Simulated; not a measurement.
All-electron atom: Bk80+ in [Ne] 3s2 3p5 (the NIST ground configuration). Method: non-relativistic Kohn-Sham, LB94 model potential, spin-polarised, spherical densities, point nucleus; open shells are filled with parallel spins first (spin-orbit coupling, left out, can overturn this in heavy ions); relativity is left out, which matters for an element this heavy; computed with a radial shooting solver on a logarithmic mesh with Libxc functionals.

Unscreened Slater integrals over Kohn-Sham orbitals (eV). They are taken over the spin-up orbitals.

\begin{tabular}{lr}
integral & value \\ \hline
F0(3p,3p) & 172.53 \\
F2(3p,3p) & 86.740 \\
F0(3p,3s) & 166.51 \\
G1(3p,3s) & 104.87 \\
F0(3p,2p) & 226.78 \\
F2(3p,2p) & 60.051 \\
G0(3p,2p) & 23.255 \\
G2(3p,2p) & 26.154 \\
F0(3s,3s) & 161.72 \\
F0(3s,2p) & 211.66 \\
G1(3s,2p) & 22.263 \\
F0(2p,2p) & 456.34 \\
F2(2p,2p) & 219.55 \\
\end{tabular}

Derived for the open shells (J is the average intra-shell exchange parameter used in DFT+U). 3p: J = F2/5 = 17.35 eV.

Cost: the calculation behind this needed 0.11 s of wall time on one thread (processor not recorded).
